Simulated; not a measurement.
One change: `C=C[O][AlH2]` becomes `C=COC`.

PBE0-D4/def2-TZVP geometries, multiplicity 1. Each molecule was computed in one conformer, which needn't be the lowest.

```csv
property,`C=C[O][AlH2]`
HOMO energy (PBE0/def2-TZVPP) / eV,-6.78
HOMO energy (B3LYP/def2-TZVPP) / eV,-6.57
HOMO energy (PBE/def2-TZVPP) / eV,-5.68
HOMO–LUMO gap (ωB97M-V/def2-TZVPP) / eV,9.33
zero-point energy (PBE0-D4/def2-TZVP) / kJ/mol,157.7
size of the dipole moment (PBE/def2-TZVPP) / D,0.92
```

Problem. What does the change do to each property? (Estimate.)

Solution. The program gave:
| property | `C=COC` | shift |
| --- | --- | --- |
| HOMO energy (PBE0/def2-TZVPP) / eV | -6.73 | 0.05 |
| HOMO energy (B3LYP/def2-TZVPP) / eV | -6.51 | 0.06 |
| HOMO energy (PBE/def2-TZVPP) / eV | -5.52 | 0.16 |
| HOMO–LUMO gap (ωB97M-V/def2-TZVPP) / eV | 12.01 | 2.68 |
| zero-point energy (PBE0-D4/def2-TZVP) / kJ/mol | 224.5 | 66.8 |
| size of the dipole moment (PBE/def2-TZVPP) / D | 0.90 | -0.02 |

With PBE0 the HOMO rises by 0.05 eV and the LUMO rises by 2.19 eV, so the gap widens by about 2.14 eV. PBE moves the HOMO by 0.16 eV and ωB97M-V by 0.03 eV. The zero-point energy changes by 66.8 kJ/mol with +3 modes. Dipoles are sizes alone; their direction can turn.

B3LYP here is the variant with VWN-RPA as its local correlation; programs differ in this.

Positive LUMOs are unbound, so they and the gaps depend on the basis.

Wall times of runs on species here (9 to 10 atoms): PBE0-D4/def2-TZVPP single point (2 runs), 3 to 3.2 s each; B97M-V/def2-TZVPP single point (2 runs), 10 to 12 s each; PBE0-D4/def2-TZVP relaxation (2 runs), 22 to 37 s each; PBE0-D4/def2-TZVP vibrational analysis (2 runs), 2.1 to 2.3 min each. They ran on 2 threads of Arm Neoverse V1 (where recorded). Some hosts were shared, so the times are rough. The program was a development build.
